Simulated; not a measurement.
Reaction (redistribution): `B[CH2][SnH3]` + `[SiH3]NCBCl` → `ClB[CH2][SnH3]` + `BCN[SiH3]`

Gas-phase electronic energies from the program, PBE0-D4/def2-TZVP geometries. CCSD(T)/CBS is the MP2 limit (def2-TZVPP, def2-QZVPP) plus CCSD(T) − MP2 in def2-TZVPP, frozen cores. Functionals use def2-TZVPP. B3LYP here is the variant with VWN-RPA as its local correlation; programs differ in this. Elements past krypton have def2 core potentials. For Sn outer-core shells are correlated without core-valence functions, which leaves a few kJ/mol of doubt a bond. One conformer a species, not always the lowest.

`B[CH2][SnH3]`:

```xyz
10

B    -0.892    0.533    1.089
C    -0.989   -0.392   -0.105
Sn    1.129   -0.146   -0.672
H    -0.553    0.112    2.160
H    -1.059    1.714    0.959
H    -1.527   -0.061   -0.993
H    -1.082   -1.465    0.059
H     1.844   -1.692   -0.627
H     1.973    0.899    0.380
H     1.156    0.498   -2.250
```

`[SiH3]NCBCl`:

Z-matrix (Å, degrees):
```
Si
N 1 1.722
H 1 1.495 2 114.8
H 1 1.487 2 107.7 3 118.9
H 1 1.485 2 108.1 3 -120.8
C 2 1.453 1 121.5 3 -68.5
H 2 1.009 1 116.1 3 76.0
B 6 1.559 2 115.1 1 -63.1
H 6 1.105 2 109.2 1 -176.3
H 6 1.101 2 114.2 1 67.5
Cl 8 1.748 6 119.0 2 165.2
H 8 1.191 6 123.7 2 -18.7
```

`ClB[CH2][SnH3]`:

```xyz
10

Cl    2.571    0.927   -0.464
B     1.521   -0.402    0.021
C     0.199   -0.650   -0.687
Sn   -1.246    0.559    0.419
H     1.883   -1.034    0.968
H    -0.187   -1.666   -0.592
H     0.120   -0.285   -1.711
H    -0.971    2.203    0.071
H    -1.098    0.271    2.093
H    -2.792    0.079   -0.119
```

`BCN[SiH3]`:

```xyz
12

B    -0.438    1.436   -1.608
C    -0.526    0.630   -0.294
N     0.432   -0.427   -0.077
Si    0.526   -1.380    1.343
H    -1.266    2.271   -1.827
H     0.454    1.271   -2.393
H    -1.561    0.260   -0.196
H    -0.476    1.419    0.488
H     1.191   -0.443   -0.737
H     1.613   -2.372    1.136
H     0.818   -0.587    2.575
H    -0.768   -2.077    1.590
```

```tsv
level	ΔE (kJ/mol)	difference from CCSD(T)/CBS
PBE-D4	-2.1	0.0
r2SCAN-D4	-3.3	-1.2
PBE0-D4	-3.1	-1.0
B3LYP-D4	-5.5	-3.4
ωB97X-V	-4.7	-2.6
ωB97M-V	-2.9	-0.8
B2PLYP	-4.7	-2.6
PBE	-2.7	-0.6
r2SCAN	-3.5	-1.4
PBE0	-3.6	-1.5
B3LYP	-6.4	-4.3
HF/def2-TZVPP	-11.8	-9.7
MP2/def2-TZVPP	-2.0	0.1
SCS-MP2/def2-TZVPP	-3.3	-1.2
CCSD/def2-TZVPP	-2.9	-0.8
CCSD(T)/def2-TZVPP	-1.1	1.0
HF/def2-QZVPP	-12.1	-10.0
MP2/def2-QZVPP	-2.7	-0.6
SCS-MP2/def2-QZVPP	-4.0	-1.9
HF/CBS(def2)	-12.1	-10.0
MP2/CBS(def2)	-3.0	-0.9
CCSD/CBS(def2)	-3.9	-1.8
CCSD(T)/CBS	-2.1	0
```

Largest T1 diagnostic among the species: 0.012.

In def2-TZVPP, CCSD(T) changes the Hartree–Fock value by +10.7 kJ/mol (the triples alone add +1.8 kJ/mol) and MP2 changes it by +9.8 kJ/mol.

CCSD(T)/CBS has its own doubt, a few kJ/mol and more with outer-core shells, so smaller differences from it don't rank the levels.

Wall-clock times of runs on species here (10 to 12 atoms): PBE-D4/def2-TZVPP single point (4 runs), 2 to 3.2 s each on 2 to 4 threads; r2SCAN-D4/def2-TZVPP single point (4 runs), 3.2 to 5.5 s each on 2 to 4 threads; wB97X-V/def2-TZVPP single point (4 runs), 6 to 11 s each on 2 to 4 threads; wB97M-V/def2-TZVPP single point (4 runs), 8 to 15 s each on 2 to 4 threads; PBE0-D4/def2-TZVP relaxation (4 runs), 25 to 99 s each on 2 to 4 threads; PBE0-D4/def2-TZVP vibrational analysis (2 runs), 1.8 to 2.5 min each on 2 threads. They ran on various Arm Neoverse and Intel Xeon processors. The hosts were shared, so the times are rough. The program was a development build.
